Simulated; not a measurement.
Isolated molecules relaxed with PBE0-D4/def2-TZVP; ΔE leaves out vibrations. CCSD(T)/CBS is the MP2 limit (def2-TZVPP, def2-QZVPP) plus CCSD(T) − MP2 in def2-TZVPP, frozen cores. This one scheme is used for every species. Functionals use def2-TZVPP. B3LYP here is the variant with VWN-RPA as its local correlation; programs differ in this. Each species was taken in one conformer, which may not be the lowest.

`C=C(C)[SiH2]F` + H₂O → `C=C(C)O` + `F[SiH3]`  (formal hydrolysis of a C–Si bond)

Task: Is it downhill or uphill in electronic energy at CCSD(T)/CBS, and by how much? (An estimate is asked.)

Result: Computed: Uphill: ΔE = +55.5 kJ/mol.

Task: What do these levels give: PBE0-D4, ωB97X-V, B2PLYP, PBE, r2SCAN, PBE0, B3LYP, HF/def2-TZVPP, MP2/def2-TZVPP, CCSD/def2-TZVPP, CCSD(T)/def2-TZVPP, HF/def2-QZVPP? (Best estimate.)

Result: The calculation gave: PBE0-D4 44.9, ωB97X-V 40.7, B2PLYP 42.4, PBE 37.2, r2SCAN 39.6, PBE0 40.1, B3LYP 35.7, HF/def2-TZVPP 33.3, MP2/def2-TZVPP 54.6, CCSD/def2-TZVPP 48.7, CCSD(T)/def2-TZVPP 49.8, HF/def2-QZVPP 33.7 kJ/mol.

Largest T1 diagnostic among the species: 0.012.

In def2-TZVPP, CCSD(T) changes the Hartree–Fock value by +16.6 kJ/mol (the triples alone add +1.1 kJ/mol) and MP2 changes it by +21.3 kJ/mol. The D4 term adds +8.4 kJ/mol with B3LYP and +4.7 kJ/mol with PBE0; it sums over pairs of atoms, weighted by their polarisabilities, and B3LYP, whose exchange is more repulsive, gets the larger term.

Wall times of runs on species here (3 to 12 atoms): PBE0-D4/def2-TZVPP single point (4 runs), 0.2 to 2.2 s each on 2 to 4 threads; CCSD(T)/def2-QZVPP single point (2 runs), 1.4 to 13 s each on 2 threads; PBE0-D4/def2-TZVP relaxation (4 runs), 0.8 to 22 s each on 2 to 4 threads; CCSD(T)/def2-TZVPP single point (4 runs), 0.3 s to 2.1 min each on 2 to 4 threads. They ran on Arm Neoverse V1 or Arm Neoverse V2 (where recorded). Some hosts were shared, and the program was a development build.
